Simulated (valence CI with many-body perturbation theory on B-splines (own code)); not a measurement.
Md88+: electric-dipole lines

Computed by configuration interaction combined with many-body perturbation theory (CI+MBPT): three valence electrons over a frozen Dirac-Fock core [Ne], a basis of 11 s, 11 p, 9 d, 7 f, 5 g, 2 h, 1 i functions for each j, with the one-electron correlation potential Σ1 (screened to all orders), the two-electron term Σ2, the three-electron term Σ3, Breit, model QED; selected single and double excitations, second order for the rest (own B-spline code, finite nucleus).

The last digits are not significant, and no measured levels were compared; by estimate large intervals hold to a few tenths of a per cent, small ones and those within an open d or f shell to about a per cent.

Lines 51 to 100 of 277 in falling wavelength, among levels below 4865.7 eV, chosen from the strongest by gf and those to the six lowest levels. Wavelengths and rates use the calculated energies. Electric multipoles are in the length gauge, E1 and E2 with the static RPA response of the core. Weak lines are less certain than strong ones. Lines between different terms over intervals too small for the method are left out, as are lines whose strength nearly cancels. The highest levels of a list are the least certain.

Levels are named by their leading jj configuration (3d3/2^4 stands for four electrons in 3d with j = 3/2), which in mixed levels can hold well under half, so a name can repeat and another be missing. Letters in brackets count levels of one name in rising energy.

| λ vac (Å) | Upper | Lower | A (s⁻¹) | S (a.u.) |
| --- | --- | --- | --- | --- |
| 32.26 | (3s 3p1/2 3d3/2) J=1/2 | (3s 3p1/2 3p3/2) J=3/2 [a] | 1.20e+10 | 3.98e-04 |
| 30.56 | (3s 3p1/2 3d3/2) J=3/2 [b] | (3s 3p1/2 3p3/2) J=3/2 [a] | 8.55e+07 | 4.81e-06 |
| 20.66 | (3s 3p1/2 3d5/2) J=5/2 [b] | (3s^2 3d3/2) J=3/2 | 2.33e+11 | 6.07e-03 |
| 20.11 | (3p1/2^2 3d5/2) J=5/2 | (3s 3p1/2 3d3/2) J=3/2 [b] | 2.04e+11 | 4.92e-03 |
| 19.98 | (3p1/2 3p3/2 3d5/2) J=9/2 | (3s 3p3/2 3d3/2) J=7/2 | 1.59e+11 | 6.24e-03 |
| 19.98 | (3s 3p3/2 3d5/2) J=3/2 [a] | (3s 3p3/2^2) J=3/2 | 5.12e+11 | 8.06e-03 |
| 19.80 | (3p1/2 3p3/2 3d5/2) J=5/2 [a] | (3s 3p3/2 3d3/2) J=5/2 [b] | 1.44e+11 | 3.32e-03 |
| 19.64 | (3s 3p3/2 3d5/2) J=3/2 [a] | (3s 3p3/2^2) J=1/2 | 1.92e+11 | 2.87e-03 |
| 19.57 | (3s 3p1/2 3d5/2) J=5/2 [a] | (3s 3p1/2 3p3/2) J=3/2 [b] | 3.73e+08 | 8.29e-06 |
| 19.24 | (3s 3d3/2 3d5/2) J=3/2 [b] | (3s 3p3/2 3d3/2) J=1/2 [b] | 5.36e+11 | 7.54e-03 |
| 19.22 | (3s 3d3/2 3d5/2) J=7/2 [b] | (3s 3p3/2 3d3/2) J=5/2 [c] | 1.25e+12 | 3.50e-02 |
| 19.20 | (3s 3d3/2 3d5/2) J=5/2 [b] | (3s 3p3/2 3d3/2) J=5/2 [c] | 4.70e+11 | 9.84e-03 |
| 18.98 | (3s 3p1/2 3d5/2) J=3/2 | (3s 3p1/2 3p3/2) J=1/2 | 1.11e+12 | 1.50e-02 |
| 18.93 | (3s 3p1/2 3d5/2) J=5/2 [a] | (3s 3p1/2 3p3/2) J=5/2 | 4.36e+10 | 8.74e-04 |
| 18.87 | (3p1/2 3p3/2 3d5/2) J=3/2 [a] | (3p1/2 3p3/2^2) J=3/2 | 6.41e+11 | 8.50e-03 |
| 18.87 | (3s 3d3/2 3d5/2) J=1/2 | (3s 3p3/2 3d3/2) J=1/2 [b] | 1.28e+12 | 8.45e-03 |
| 18.77 | (3s 3d3/2 3d5/2) J=5/2 [a] | (3s 3p3/2 3d3/2) J=5/2 [b] | 1.59e+11 | 3.11e-03 |
| 18.74 | (3s 3d3/2 3d5/2) J=5/2 [b] | (3s 3p3/2 3d3/2) J=3/2 [b] | 7.80e+11 | 1.52e-02 |
| 18.70 | (3p1/2 3p3/2 3d5/2) J=5/2 [b] | (3s 3p3/2 3d3/2) J=3/2 [a] | 2.59e+11 | 5.02e-03 |
| 18.65 | (3p1/2 3p3/2 3d5/2) J=1/2 | (3p1/2 3p3/2^2) J=1/2 | 1.18e+12 | 7.53e-03 |
| 18.64 | (3s 3p3/2 3d5/2) J=1/2 | (3s 3p3/2^2) J=1/2 | 1.63e+12 | 1.04e-02 |
| 18.52 | (3s 3p3/2 3d5/2) J=5/2 [a] | (3s 3p3/2^2) J=5/2 | 1.13e+12 | 2.13e-02 |
| 18.46 | (3s 3d3/2 3d5/2) J=7/2 [a] | (3s 3p3/2 3d3/2) J=5/2 [b] | 1.66e+12 | 4.12e-02 |
| 18.45 | (3s 3p3/2 3d5/2) J=3/2 [b] | (3s 3p3/2^2) J=3/2 | 2.51e+11 | 3.11e-03 |
| 18.43 | (3s 3p1/2 3d5/2) J=5/2 [b] | (3s 3p1/2 3p3/2) J=3/2 [b] | 8.46e+11 | 1.57e-02 |
| 18.41 | (3p1/2 3p3/2 3d5/2) J=3/2 [b] | (3p1/2 3p3/2^2) J=1/2 | 7.95e+11 | 9.79e-03 |
| 18.40 | (3s 3d3/2 3d5/2) J=3/2 [b] | (3s 3p3/2 3d3/2) J=3/2 [b] | 6.87e+11 | 8.45e-03 |
| 18.38 | (3s 3p3/2 3d5/2) J=5/2 [b] | (3s 3p3/2^2) J=3/2 | 2.47e+12 | 4.54e-02 |
| 18.35 | (3s 3d3/2 3d5/2) J=5/2 [a] | (3s 3p3/2 3d3/2) J=3/2 [a] | 1.24e+12 | 2.27e-02 |
| 18.34 | (3s 3d3/2 3d5/2) J=3/2 [a] | (3p1/2 3p3/2^2) J=1/2 | 3.26e+11 | 3.96e-03 |
| 18.33 | (3p1/2 3p3/2 3d5/2) J=5/2 [a] | (3s 3p3/2 3d3/2) J=5/2 [a] | 7.45e+11 | 1.36e-02 |
| 18.32 | (3s 3p1/2 3d5/2) J=3/2 | (3s 3p1/2 3p3/2) J=3/2 [b] | 2.71e+11 | 3.29e-03 |
| 18.29 | (3s^2 3d5/2) J=5/2 | (3s^2 3p3/2) J=3/2 | 1.58e+12 | 2.86e-02 |
| 18.26 | (3s 3p1/2 3d5/2) J=7/2 | (3s 3p1/2 3p3/2) J=5/2 | 1.28e+12 | 3.07e-02 |
| 18.23 | (3p1/2^2 3d5/2) J=5/2 | (3p1/2^2 3p3/2) J=3/2 | 8.70e+11 | 1.56e-02 |
| 18.22 | (3s 3p3/2 3d5/2) J=7/2 [a] | (3s 3p3/2^2) J=5/2 | 1.78e+12 | 4.25e-02 |
| 18.20 | (3p1/2 3p3/2 3d5/2) J=5/2 [b] | (3p1/2 3p3/2^2) J=3/2 | 1.87e+12 | 3.34e-02 |
| 18.16 | (3s 3p3/2 3d5/2) J=3/2 [b] | (3s 3p3/2^2) J=1/2 | 1.24e+12 | 1.46e-02 |
| 18.14 | (3s 3p1/2 3d5/2) J=5/2 [a] | (3s 3p1/2 3p3/2) J=3/2 [a] | 1.45e+12 | 2.57e-02 |
| 18.07 | (3s 3d3/2 3d5/2) J=3/2 [a] | (3s 3p3/2 3d3/2) J=3/2 [a] | 2.84e+11 | 3.31e-03 |
| 18.05 | (3p1/2 3p3/2 3d5/2) J=3/2 [b] | (3s 3p3/2 3d3/2) J=1/2 [a] | 2.63e+11 | 3.06e-03 |
| 18.05 | (3p1/2 3p3/2 3d5/2) J=7/2 [b] | (3s 3p3/2 3d3/2) J=5/2 [a] | 1.62e+12 | 3.76e-02 |
| 18.01 | (3s 3p3/2 3d5/2) J=3/2 [a] | (3s 3p3/2^2) J=5/2 | 2.76e+11 | 3.19e-03 |
| 17.99 | (3s 3d3/2 3d5/2) J=3/2 [a] | (3s 3p3/2 3d3/2) J=1/2 [a] | 8.67e+11 | 9.96e-03 |
| 17.85 | (3s 3p1/2 3d5/2) J=5/2 [b] | (3s 3p1/2 3p3/2) J=5/2 | 2.89e+11 | 4.88e-03 |
| 17.75 | (3s 3p1/2 3d5/2) J=3/2 | (3s 3p1/2 3p3/2) J=5/2 | 3.84e+10 | 4.24e-04 |
| 17.74 | (3s 3d3/2 3d5/2) J=9/2 | (3s 3p3/2 3d3/2) J=7/2 | 1.44e+12 | 3.96e-02 |
| 17.66 | (3s 3d3/2 3d5/2) J=5/2 [b] | (3s 3p3/2 3d3/2) J=5/2 [b] | 2.17e+11 | 3.55e-03 |
| 17.48 | (3s 3d3/2 3d5/2) J=7/2 [b] | (3s 3p3/2 3d3/2) J=7/2 | 2.54e+11 | 5.36e-03 |
| 17.42 | (3s 3p3/2 3d5/2) J=7/2 [b] | (3s 3p3/2^2) J=5/2 | 7.75e+11 | 1.62e-02 |

The run behind this took 82 s of wall time on one thread of Arm Neoverse V2. The host was shared with other jobs.
